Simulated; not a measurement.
Relaxation of Ta(O)Cl3 (multiplicity 1). Method: PBE0/def2-TZVP with def2 ECPs, unrestricted.

Input:
```yaml
crystal:
  periodic: [false, false, false]
  atoms:
    - { symbol: Ta, position_ang: [0.1081, 0.0794, -0.1252] }
    - { symbol: O, position_ang: [1.2333, 0.7349, -1.1979] }
    - { symbol: Cl, position_ang: [1.0799, -0.9478, 1.635] }
    - { symbol: Cl, position_ang: [-1.1929, -1.4623, -1.0478] }
    - { symbol: Cl, position_ang: [-1.2283, 1.5957, 0.7358] }
basis:
  gaussian: { orbitals: def2-TZVP }
hamiltonian:
  xc: pbe0
magnetization:
  spin_polarized: true
  initial_magnetization: 0
relax:
  f_tol: 0.004
  max_steps: 150
  escape_saddle: false
```

Output:

```
[...]
integrals: 0.13 GiB planned
1363 factors; their error is unknown
mean field: 1.75 GiB planned
mean field evaluation 1: about -41152.5520 eV, gradient 5.0e1 eV
mean field evaluation 2: about -41036.4599 eV, gradient 1.6e2 eV
mean field evaluation 4: about -41161.0298 eV, gradient 6.4e0 eV
mean field evaluation 8: about -41161.2105 eV, gradient 1.1e-1 eV
mean field evaluation 16: about -41161.3318 eV, gradient 2.5e-4 eV
mean field -41161.33179740 eV, -1512.6510434016 hartree, gradient 1.9e-5 eV, S^2 0.000000; 0 other end points of the search recorded, 0 dependent functions left out
the calculation of the forces begins
reference -41161.33182897 eV, -1512.6510445619 hartree; 36, 36 occupied and 146, 146 virtual orbitals, 1363 factors
relax step   1: F+E_penalty+E_count = -41161.33179740 eV  Δ(F+E_penalty+E_count) = +0.000e0 eV  max|allowed force component| = 1.587e0 eV/Å  Δτ_max = 0.0000 Å  (33 SCF iters, accepted)
these checks for a lower state are left out or cut short: starts, cluster_reference, orbital_swaps, neighbouring_geometries, increment
integrals: 0.13 GiB planned
1363 factors; their error is unknown
mean field: 1.74 GiB planned
mean field -41161.54050816 eV, -1512.6587133805 hartree, gradient 1.5e-5 eV, S^2 0.000000; 0 other end points of the search recorded, 0 dependent functions left out
the calculation of the forces begins
reference -41161.54053980 eV, -1512.6587145435 hartree; 36, 36 occupied and 146, 146 virtual orbitals, 1363 factors
relax step   2: F+E_penalty+E_count = -41161.54050816 eV  Δ(F+E_penalty+E_count) = -2.087e-1 eV  max|allowed force component| = 4.785e-1 eV/Å  Δτ_max = 0.1636 Å  (39 SCF iters, accepted)
these checks for a lower state are left out or cut short: starts, cluster_reference, orbital_swaps, neighbouring_geometries, increment
integrals: 0.13 GiB planned
1363 factors; their error is unknown
mean field: 1.74 GiB planned
mean field evaluation 32: about -41161.5690 eV, gradient 2.9e-5 eV
mean field -41161.56900804 eV, -1512.6597607321 hartree, gradient 9.8e-6 eV, S^2 0.000000; 0 other end points of the search recorded, 0 dependent functions left out
the calculation of the forces begins
reference -41161.56903962 eV, -1512.6597618925 hartree; 36, 36 occupied and 146, 146 virtual orbitals, 1363 factors
relax step   3: F+E_penalty+E_count = -41161.56900804 eV  Δ(F+E_penalty+E_count) = -2.850e-2 eV  max|allowed force component| = 2.902e-1 eV/Å  Δτ_max = 0.0504 Å  (40 SCF iters, accepted)
these checks for a lower state are left out or cut short: starts, cluster_reference, orbital_swaps, neighbouring_geometries, increment
integrals: 0.13 GiB planned
1363 factors; their error is unknown
mean field: 1.74 GiB planned
mean field -41161.57341450 eV, -1512.6599226664 hartree, gradient 2.3e-5 eV, S^2 0.000000; 0 other end points of the search recorded, 0 dependent functions left out
the calculation of the forces begins
reference -41161.57344609 eV, -1512.6599238272 hartree; 36, 36 occupied and 146, 146 virtual orbitals, 1363 factors
relax step   4: F+E_penalty+E_count = -41161.57341450 eV  Δ(F+E_penalty+E_count) = -4.406e-3 eV  max|allowed force component| = 1.580e-2 eV/Å  Δτ_max = 0.0298 Å  (35 SCF iters, accepted)
these checks for a lower state are left out or cut short: starts, cluster_reference, orbital_swaps, neighbouring_geometries, increment
integrals: 0.13 GiB planned
1363 factors; their error is unknown
mean field: 1.74 GiB planned
mean field -41161.57342163 eV, -1512.6599229283 hartree, gradient 1.8e-5 eV, S^2 0.000000; 0 other end points of the search recorded, 0 dependent functions left out
the calculation of the forces begins
reference -41161.57345322 eV, -1512.6599240891 hartree; 36, 36 occupied and 146, 146 virtual orbitals, 1363 factors
relax step   5: F+E_penalty+E_count = -41161.57342163 eV  Δ(F+E_penalty+E_count) = -7.129e-6 eV  max|allowed force component| = 5.012e-4 eV/Å  Δτ_max = 0.0009 Å  (35 SCF iters, accepted)
integrals: 0.13 GiB planned
1363 factors; their error is unknown
mean field: 1.74 GiB planned
mean field evaluation 64: about -41161.5734 eV, gradient 3.6e-3 eV
mean field -41161.57342163 eV, -1512.6599229283 hartree, gradient 1.8e-5 eV, S^2 0.000000; 1 other end points of the search recorded, 0 dependent functions left out
the calculation of the forces begins
reference -41161.57345322 eV, -1512.6599240891 hartree; 36, 36 occupied and 146, 146 virtual orbitals, 1363 factors
Total energy: -41161.57345322 eV, -1512.6599240891 hartree
Atom 0 at     0.047260     0.027443    -0.045543 Å, force     0.000366     0.000136    -0.000315 eV/Å
Atom 1 at     1.176376     0.684552    -1.134896 Å, force    -0.000501    -0.000182     0.000364 eV/Å
Atom 2 at     1.220361    -0.950586     1.650794 Å, force     0.000117    -0.000067     0.000112 eV/Å
Atom 3 at    -1.196878    -1.506461    -1.189911 Å, force     0.000009    -0.000222    -0.000228 eV/Å
Atom 4 at    -1.247019     1.744952     0.719455 Å, force     0.000009     0.000335     0.000067 eV/Å
Dipole moment:    -0.223387    -0.130013     0.215580 e Å
```

Vibrations at the relaxed geometry, end of the output:

```
1363 factors; their error is unknown
mean field: 1.74 GiB planned
mean field evaluation 224: about -41161.5734 eV, gradient 1.0e-1 eV
mean field -41161.57342517 eV, -1512.6599230586 hartree, gradient 2.9e-6 eV, S^2 0.000000; 0 other end points of the search recorded, 0 dependent functions left out
the calculation of the forces begins
reference -41161.57345678 eV, -1512.6599242201 hartree; 36, 36 occupied and 146, 146 virtual orbitals, 1363 factors
Total energy: -41161.57346543 eV, -1512.6599245378 hartree
Atom 0 at     0.047260     0.027443    -0.045543 Å, force     0.000388    -0.000282    -0.000248 eV/Å
Atom 1 at     1.176376     0.684552    -1.134896 Å, force    -0.000534    -0.000192     0.000415 eV/Å
Atom 2 at     1.220361    -0.950586     1.650794 Å, force     0.000218    -0.000035     0.000036 eV/Å
Atom 3 at    -1.196878    -1.506461    -1.189911 Å, force     0.000071    -0.000022    -0.000212 eV/Å
Atom 4 at    -1.247019     1.744952     0.719455 Å, force    -0.000143     0.000530     0.000009 eV/Å
Dipole moment:    -0.223387    -0.130015     0.215582 e Å
Vibrations: 104.37 104.40 120.87 222.80 222.83 400.92 417.47 417.66 1032.58 cm⁻¹, zero-point energy 0.188698 eV
```

Outcome: the intended bonds are there, in a shape that is tetrahedral; minimum. Spin–orbit coupling is left out, which matters for heavy atoms. No other multiplicity that converged ends lower. <S²> = 0.00. Bonds are judged by distance (1.2 times the sum of covalent radii, 1.32 for bridging hydrogen, 1.5 where pieces are held stiffly; atoms across a flat four-ring of two O, N, S or halogen bridges, and doubly bridged s-block atoms, are not joined).
